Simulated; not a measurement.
The numbers below are computed, except where a source is named.
All-electron atom: No in [Rn] 5f14 7s2. Level of theory: scalar-relativistic Kohn-Sham, PBE, spin-polarised, spherical densities, finite nucleus; Fermi nuclear charge, rms radius 5.9 fm (estimated from 0.836 A^(1/3) + 0.57 fm) (a radial shooting solver on a logarithmic mesh with Libxc functionals).

Radial electron density D(r) = 4 pi r^2 rho(r):

r (bohr),D(r) (e/bohr)
0.002095,83.45
0.002458,95.81
0.002885,108.5
0.003386,121.1
0.003973,132.6
0.0047,142.8
0.005515,149.7
0.006472,153.0
0.007595,152.4
0.008913,148.1
0.01046,141.6
0.01227,135.2
0.0144,132.0
0.0169,135.3
0.02,147.6
0.02347,166.5
0.02754,187.7
0.03232,203.3
0.03792,206.5
0.0445,195.5
0.05222,177.2
0.06129,164.7
0.07192,168.8
0.08508,188.2
0.09984,202.8
0.1172,194.9
0.1375,165.5
0.1613,137.7
0.1893,133.7
0.2222,147.8
0.2607,151.6
0.306,127.5
0.362,87.31
0.4248,61.54
0.4985,55.28
0.585,55.63
0.6865,50.60
0.8056,40.26
0.9453,29.94
1.109,22.09
1.302,16.03
1.54,10.65
1.807,6.518
2.121,3.666
2.489,2.032
2.921,1.229
3.427,0.8345
4.022,0.5783
4.72,0.3642
5.539,0.1951
6.552,0.08242
7.689,0.02892
9.023,0.007791
10.59,0.001546
12.43,0.0002180

D(r) has 5 maxima, at r = 0.00685, 0.0361, 0.103, 0.247, 0.562 bohr, and minima at 0.0145, 0.0643, 0.179, 0.498 bohr, inside which lie 1.80, 10.72, 30.33, 63.29 electrons.

Run time: the calculation behind this needed 0.34 s on one thread (processor not recorded).
